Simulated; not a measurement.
Values are calculated unless marked as measured or tabulated.
Species: the iridium ion Ir4+. Configuration: [Xe] 4f14 5d5.

Code: a radial shooting solver on a logarithmic mesh with Libxc functionals. Model: Dirac Kohn-Sham, PBE, spin-unpolarised, spherical densities, finite nucleus; open shells fill j = l - 1/2 first; Fermi nuclear charge, rms radius 5.4032 fm.

Energy parts (eV):
part                       energy
total                  -485748.63
kinetic                 553242.07
electron-nucleus      -1215464.97
Hartree                 185927.75
exchange-correlation     -9453.48

Orbitals (lengths in bohr, moments of r in powers of bohr; <r^-3> diverges for s and p1/2; r(max) is where P^2 peaks):
orbital,occ.,eigenvalue (eV),r(max),<r>,<1/r>,<r^-3>
1s1/2,2,-76030.04,0.01082,0.01744,92.14,-
2s1/2,2,-13329.81,0.06251,0.07297,22.56,-
2p1/2,2,-12774.37,0.04620,0.06017,22.53,-
2p3/2,4,-11146.89,0.05336,0.06848,18.59,18750
3s1/2,2,-3153.383,0.1759,0.1899,8.282,-
3p1/2,2,-2903.736,0.1644,0.1801,8.198,-
3p3/2,4,-2547.379,0.1790,0.1954,7.175,4312
3d3/2,4,-2129.282,0.1397,0.1705,7.072,750.2
3d5/2,6,-2052.266,0.1437,0.1752,6.835,628.7
4s1/2,2,-709.4500,0.3977,0.4232,3.495,-
4p1/2,2,-603.9560,0.3965,0.4266,3.385,-
4p3/2,4,-519.6723,0.4268,0.4603,3.030,1022
4d3/2,4,-346.4511,0.4211,0.4718,2.822,158.0
4d5/2,6,-330.8024,0.4305,0.4831,2.739,129.5
4f5/2,6,-110.4906,0.3927,0.5304,2.336,25.77
4f7/2,8,-107.3655,0.3974,0.5380,2.302,24.52
5s1/2,2,-143.9371,0.8907,0.9736,1.399,-
5p1/2,2,-110.5211,0.9448,1.053,1.276,-
5p3/2,4,-96.5732,1.024,1.144,1.153,167.1
5d3/2,4,-51.0795,1.234,1.464,0.8839,16.29
5d5/2,1,-49.5000,1.266,1.502,0.8585,13.18
5f5/2,0,-17.9498,2.744,3.148,0.3860,0.4757
5f7/2,0,-17.8969,2.760,3.164,0.3839,0.4642
6s1/2,0,-42.0024,2.093,2.273,0.5680,-
6p1/2,0,-33.6677,2.367,2.573,0.4988,-
6p3/2,0,-31.3362,2.545,2.744,0.4652,28.78

The highest occupied level is 5d5/2 at -49.500 eV. The electron density at the nucleus is 1.821e+06 e/bohr^3. For comparison, the ionisation energy in NIST's Atomic Spectra Database is 57 eV (theoretical). In exact Kohn-Sham theory the highest level is minus the ionisation energy, but local and semilocal functionals leave it too shallow, through self-interaction and a potential that decays too fast; potentials with the right tail come closer. Summed over all electrons, <r^2> = 33.01 bohr^2, which gives a Langevin (diamagnetic) susceptibility term of -26.1 x 10^-6 cm^3/mol.

Beside tabulated values, note that spin-unpolarised runs miss the spin-polarisation part of the exchange energy of open shells.

Timing: the calculation behind this took 0.2 s of wall time on one thread (processor not recorded).
